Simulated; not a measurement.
Coupled-cluster diagnostics for Cu(NH3)(SeMe) (CH₆CuNSe).

Geometry of the singlet (PBE-D4/def2-SVP):

```csv
atom,x (Å),y (Å),z (Å)
Cu1,-0.614,0.577,0.403
N2,-1.116,0.137,2.247
H3,-0.322,0.200,2.903
H4,-1.500,-0.816,2.340
H5,-1.840,0.780,2.602
Se6,-0.096,1.153,-1.702
C7,1.186,-0.306,-2.122
H8,2.064,-0.280,-1.448
H9,1.535,-0.146,-3.161
H10,0.703,-1.299,-2.062
```

Correlated methods freeze 20 core orbitals; core or outer-core shells of Se are correlated, in sets that lack core-valence functions.

Task: Estimate the CCSD(T) correlation energy, the shares of MP2 and (T), T1 and the reference's ⟨S²⟩ for: charge 0, singlet, own geometry in def2-TZVP; and the rough time on 4 threads of Arm Neoverse V1 on a shared host.

Result: 
```json
{"state": "charge 0, singlet, own geometry", "basis": "def2-TZVP", "correlation (eV)": "-30.747", "MP2 share (%)": "99.3", "(T) share (%)": "3.7", "T1": "0.020", "⟨S²⟩ (pure)": "0.00 (0.00)", "wall time": "2 min"}
```
Customary marks for T1 are 0.02 (closed shells), 0.045 (open shells) and about 0.05 (3d metals). T1 exceeds 0.02 in 1 of 1 rows and 0.045 in 0; the higher it lies, the less the single-reference result can be trusted.
